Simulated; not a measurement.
The numbers below are computed, except where a source is named.
Species: the actinium ion Ac3+. Configuration: [Rn] (the NIST ground configuration).

Code: a radial shooting solver on a logarithmic mesh with Libxc functionals. Model: Dirac Kohn-Sham, BLYP, spin-unpolarised, spherical densities, point nucleus.

Energy parts (hartree):
part                       energy
total                 -25786.0600
kinetic                31104.9443
electron-nucleus      -66056.8542
Hartree                 9617.0755
exchange-correlation    -451.2255

Orbitals (lengths in bohr, moments of r in powers of bohr; r(max) is where P^2 peaks):
orbital,occ.,eigenvalue (hartree),r(max),<r^4>,<r^2>
1s1/2,2,-3929.312,0.008600,2.327e-07,0.0002867
2s1/2,2,-725.2364,0.05100,0.00003213,0.004250
2p1/2,2,-698.4560,0.03671,0.00001858,0.002950
2p3/2,4,-578.9375,0.04527,0.00003334,0.004120
3s1/2,2,-181.3945,0.1438,0.001147,0.02749
3p1/2,2,-169.2688,0.1334,0.0009796,0.02479
3p3/2,4,-141.9772,0.1504,0.001502,0.03097
3d3/2,4,-122.5990,0.1160,0.0009600,0.02335
3d5/2,6,-116.9717,0.1206,0.001087,0.02500
4s1/2,2,-45.64905,0.3208,0.02378,0.1287
4p1/2,2,-40.25085,0.3172,0.02448,0.1290
4p3/2,4,-33.25872,0.3507,0.03632,0.1576
4d3/2,4,-24.60918,0.3393,0.03910,0.1587
4d5/2,6,-23.31389,0.3491,0.04371,0.1680
4f5/2,6,-11.97825,0.2999,0.05059,0.1666
4f7/2,8,-11.65204,0.3042,0.05347,0.1714
5s1/2,2,-10.40878,0.6747,0.4590,0.5708
5p1/2,2,-8.37857,0.6975,0.5663,0.6280
5p3/2,4,-6.80735,0.7698,0.8518,0.7696
5d3/2,4,-3.85577,0.8439,1.574,1.015
5d5/2,6,-3.62846,0.8685,1.783,1.079
6s1/2,2,-2.26683,1.461,11.35,2.822
6p1/2,2,-1.69645,1.604,18.34,3.546
6p3/2,4,-1.43735,1.791,28.65,4.435

The highest occupied level is 6p3/2 at -39.112 eV. For comparison, the ionisation energy in NIST's Atomic Spectra Database is 45 eV (semi-empirical). In exact Kohn-Sham theory the highest level is minus the ionisation energy, but local and semilocal functionals leave it too shallow, through self-interaction and a potential that decays too fast; potentials with the right tail come closer. The density falls to 0.001 e/bohr^3 at r = 3.71 bohr. Summed over all electrons, <r^2> = 52.15 bohr^2, which gives a Langevin (diamagnetic) susceptibility term of -41.3 x 10^-6 cm^3/mol.

The run behind this took 0.25 s on one thread (processor not recorded).
